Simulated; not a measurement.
cis-Cu(MeOH)2(tfac)2 (C₁₂H₁₆CuF₆O₆). Charge 0, multiplicity 2. Geometry r2SCAN-D4/def2-SVP; atoms count from 1.

```xyz
41

C    -1.776   -3.408    0.900
C     1.028   -1.622    2.757
C    -1.408    1.793   -0.619
C    -1.581    2.873   -1.652
C    -1.669    2.095    0.747
C    -1.541    1.155    1.761
C    -1.890    1.550    3.200
C     1.283   -1.025   -2.306
C     1.284   -1.672   -3.665
C     1.991    0.178   -2.110
C     2.083    0.821   -0.862
C     2.683    2.237   -0.828
Cu   -0.300   -0.749    0.118
F    -2.875    0.771    3.669
F    -2.284    2.825    3.315
F    -0.821    1.378    3.992
F     1.682    3.130   -0.651
F     3.327    2.580   -1.956
F     3.534    2.380    0.190
O    -1.605   -2.513   -0.188
O     0.997   -1.912    1.359
O    -1.011    0.673   -1.043
O    -1.160   -0.055    1.685
O     0.600   -1.625   -1.412
O     1.684    0.410    0.253
H    -1.001   -2.901   -0.843
H    -2.389   -4.280    0.611
H    -2.307   -2.856    1.689
H    -0.809   -3.755    1.301
H     1.721   -1.406    0.939
H     1.900   -2.111    3.224
H     0.108   -2.023    3.201
H     1.058   -0.537    2.944
H    -1.941    2.434   -2.592
H    -0.586    3.308   -1.846
H    -2.251    3.675   -1.317
H    -2.007    3.098    1.007
H     0.261   -1.639   -4.075
H     1.552   -2.735   -3.561
H     1.971   -1.186   -4.368
H     2.466    0.645   -2.973
```

Single mean-field runs in def2-TZVP are fitted with def2-universal-jkfit. Another isomer (doublet) lies 0.16 eV lower at PBE0-D4/def2-TZVP; other spin states weren't run for this one.

(1) Estimate the Mulliken populations of the heavy atoms from the PBE0/def2-TZVP orbitals of the program.

(2) Where does the spin sit?

(3) And the Mayer bond orders between heavy atoms (over 0.3)?

Results:

(1) 
```csv
atom,charge (e),spin (α − β),d electrons
C1,-0.24,0.00,–
C2,-0.22,0.00,–
C3,0.44,-0.01,–
C4,-0.40,0.01,–
C5,-0.46,0.00,–
C6,0.37,-0.01,–
C7,0.44,0.01,–
C8,0.45,0.00,–
C9,-0.41,0.01,–
C10,-0.42,0.00,–
C11,0.26,0.00,–
C12,0.45,0.00,–
Cu13,0.37,0.71,9.42
F14,-0.15,0.00,–
F15,-0.16,0.00,–
F16,-0.15,0.00,–
F17,-0.17,0.00,–
F18,-0.16,0.00,–
F19,-0.15,0.00,–
O20,-0.38,0.00,–
O21,-0.36,0.04,–
O22,-0.37,0.08,–
O23,-0.37,0.09,–
O24,-0.41,0.06,–
O25,-0.48,0.00,–
```
Mulliken values depend strongly on the basis.

(2) Summed by element: C 0.02, Cu 0.71, F 0.00, O 0.27, H 0.00, of 1 unpaired in all. Largest on single atoms: Cu13 0.71, O23 0.09, O22 0.08.

(3) Cu13–O21 0.34 (2.14 Å); Cu13–O22 0.53 (1.97 Å); Cu13–O23 0.59 (1.92 Å); Cu13–O24 0.50 (1.98 Å); C1–O20 0.96 (1.42 Å); C2–O21 0.94 (1.43 Å); C3–C4 0.97 (1.50 Å); C3–C5 1.24 (1.42 Å); C3–O22 1.49 (1.26 Å); C5–C6 1.45 (1.39 Å); C6–C7 1.02 (1.53 Å); C6–O23 1.36 (1.27 Å); C7–F14 1.16 (1.34 Å); C7–F15 1.15 (1.34 Å); C7–F16 1.15 (1.34 Å); C8–C9 0.97 (1.51 Å); C8–C10 1.34 (1.41 Å); C8–O24 1.40 (1.27 Å); C10–C11 1.35 (1.41 Å); C11–C12 1.01 (1.54 Å); C11–O25 1.54 (1.25 Å); C12–F17 1.12 (1.35 Å); C12–F18 1.14 (1.34 Å); C12–F19 1.17 (1.33 Å).
